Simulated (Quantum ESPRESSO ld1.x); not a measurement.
Task: The aim is neutral californium in [Rn] 5f10 7s2. This ld1.x (Quantum ESPRESSO 7.5) run was made with `OMP_NUM_THREADS=1 ld1.x < ld1.in > ld1.out`. Can the result be used? Name any fault.

```
 &input
    zed=98.0,
    iswitch=1,
    rel=1,
    lsd=1,
    dft='SLA-VWN',
    config='[Rn] 5f10 7s2',
    verbosity='high',
    dx=0.2,
    prefix='ld1',
    max_out_wfc=37,
    file_charge='ld1.rho',
 /
```

Output (excerpt):

```
     Program LD1 v.7.5 starts

     --------------------------- All-electron run ----------------------------

     scalar relativistic calculation

     atomic number is 98.00
     dft =SLA-VWN   lsd =1 sic =0 latt =0  beta=0.20 tr2=1.0E-14
     Exchange-correlation= SLA-VWN
                           (   1   2   0   0   0   0   0)
     mesh =  87 r(mesh) = 100.99111 a.u. xmin = -8.00 dx = 0.20000
     1 Ry =  13.60569312 eV, c = 137.03599908

     n l     nl                  e(Ry)          e(Ha)          e(eV)
     1 0     1S 1( 1.00)   -9978.615415061   -4989.307707530-135765.9791297
     2 0     2S 1( 1.00)   -1913.185990956    -956.592995478 -26030.2214802
     2 1     2P 1( 3.00)   -1549.378418502    -774.689209251 -21080.3672935
     3 0     3S 1( 1.00)    -493.260781487    -246.630390743  -6711.1548225
     3 1     3P 1( 3.00)    -393.592812166    -196.796406083  -5355.1030178
     4 0     4S 1( 1.00)    -130.410280539     -65.205140269  -1774.3222571
     4 1     4P 1( 3.00)     -97.850973019     -48.925486510  -1331.3303107
     3 2     3D 1( 5.00)    -316.258511573    -158.129255786  -4302.9162560
     5 0     5S 1( 1.00)     -29.903584872     -14.951792436   -406.8589990
     5 1     5P 1( 3.00)     -19.461731000      -9.730865500   -264.7903396
     4 2     4D 1( 5.00)     -68.266296115     -34.133148058   -928.8102756
     6 0     6S 1( 1.00)      -4.287364973      -2.143682486    -58.3325721
     5 2     5D 1( 5.00)      -9.386844490      -4.693422245   -127.7145255
     4 3     4F 1( 7.00)     -38.059685730     -19.029842865   -517.8284044
     6 1     6P 1( 3.00)      -1.853376493      -0.926688246    -25.2164718
     5 3     5F 1( 7.00)      -0.353006273      -0.176503137     -4.8028950
     7 0     7S 1( 1.00)      -0.317477225      -0.158738613     -4.3194977
     1 0     1S 2( 1.00)   -9978.615484252   -4989.307742126-135765.9800711
     2 0     2S 2( 1.00)   -1913.183719054    -956.591859527 -26030.1905694
     2 1     2P 2( 3.00)   -1549.376232476    -774.688116238 -21080.3375511
     3 0     3S 2( 1.00)    -493.225287971    -246.612643986  -6710.6719086
     3 1     3P 2( 3.00)    -393.555655460    -196.777827730  -5354.5974750
     4 0     4S 2( 1.00)    -130.383273952     -65.191636976  -1773.9548138
     4 1     4P 2( 3.00)     -97.825634401     -48.912817200  -1330.9855612
     3 2     3D 2( 5.00)    -316.228148801    -158.114074400  -4302.5031494
     5 0     5S 2( 1.00)     -29.790718710     -14.895359355   -405.3233767
     5 1     5P 2( 3.00)     -19.321228798      -9.660614399   -262.8787098
     4 2     4D 2( 5.00)     -68.238311750     -34.119155875   -928.4295289
     6 0     6S 2( 1.00)      -4.141588864      -2.070794432    -56.3491871
     5 2     5D 2( 5.00)      -9.225720244      -4.612860122   -125.5223185
     4 3     4F 2( 7.00)     -38.021296643     -19.010648321   -517.3060943
     6 1     6P 2( 3.00)      -1.749119207      -0.874559604    -23.7979792
     5 3     5F 2( 3.00)      -0.202052203      -0.101026102     -2.7490603
     7 0     7S 2( 1.00)      -0.302826919      -0.151413460     -4.1201701

     final scf error:  1.6E-15 reached in  37 iterations

     Etot =  -65859.297677 Ry,  -32929.648839 Ha, -896061.393492 eV
     Total magnetization:    4.00 Bohr mag.

     Ekin =   79706.586086 Ry,   39853.293043 Ha, 1084463.350164 eV
     Encl = -168789.842591 Ry,  -84394.921295 Ha,-2296502.800565 eV
     Eh   =   24251.314053 Ry,   12125.657027 Ha,  329955.936838 eV
     Exc  =   -1027.355226 Ry,    -513.677613 Ha,  -13977.879929 eV
```

Result: No (inaccurate). The line at issue: dx=0.2. The radial step is too large to integrate the orbitals; the run ends without a warning, but the energy is off by +0.2051 hartree against the default mesh. The sound input gives -32929.854 hartree.

Of two timed runs behind this, the shorter needed 0.53 s of wall time and the longer 1 s, on one thread (processor not recorded).
